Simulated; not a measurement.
Program: an electronic-structure code. Geometries: PBE0-D4/def2-TZVP. ΔE: electronic, gas phase. CBS: MP2 limit from def2 TZ/QZ plus the TZ coupled-cluster correction, frozen cores. This one scheme is used for every species. Elements past krypton have def2 core potentials. For Ga, Sn outer-core shells are correlated without core-valence functions, which leaves a few kJ/mol of doubt a bond. Scalar relativity is left out up to krypton. Each species was taken in one conformer, which may not be the lowest.

Consider the substitution at a C–Ga bond: `F[CH2][GaH][SnH3]` + `N=CO` → `O/C=N/CF` + `[GaH2][SnH3]`.

```json
{"species": "`F[CH2][GaH][SnH3]`", "CCSD(T)/CBS(def2) energy (Eh)": "-2279.38216"}
{"species": "`N=CO`", "CCSD(T)/CBS(def2) energy (Eh)": "-169.71775"}
{"species": "`O/C=N/CF`", "CCSD(T)/CBS(def2) energy (Eh)": "-308.15677"}
{"species": "`[GaH2][SnH3]`", "CCSD(T)/CBS(def2) energy (Eh)": "-2140.93799"}
```

Q: Work out ΔE.

A: ΔE = (-308.15677) + (-2140.93799) − (-2279.38216) − (-169.71775) = 0.00515 Eh = +3.2 kcal/mol.

Largest T1 diagnostic among the species: 0.014.

From PBE to PBE0 (25 % exact exchange), in def2-TZVPP and without D4, ΔE moves by −0.8 kcal/mol. In def2-TZVPP, CCSD(T) changes the Hartree–Fock value by +3.4 kcal/mol (the triples alone add +0.2 kcal/mol) and MP2 changes it by +3.8 kcal/mol. Leaving LDA and LC-ωPBE aside and taking each functional with its dispersion term where it has one, the values, not all of them listed here, spread over 3.0 kcal/mol, from B97M-V to BLYP-D4. LDA lies −2.9 kcal/mol from PBE without D4.

Wall times of runs on species here (6 to 10 atoms): BLYP-D4/def2-TZVPP single point (4 runs), 0.75 to 4.4 s each; PBE0-D4/def2-TZVPP single point (4 runs), 0.85 to 7 s each; PBE0-D4/def2-TZVP relaxation (4 runs), 8 s to 4.9 min each; PBE0-D4/def2-TZVP vibrational analysis (4 runs), 23 s to 5.2 min each. They ran on 2 threads of Arm Neoverse V1 or Arm Neoverse V2. The hosts were shared, and the program was a development build.
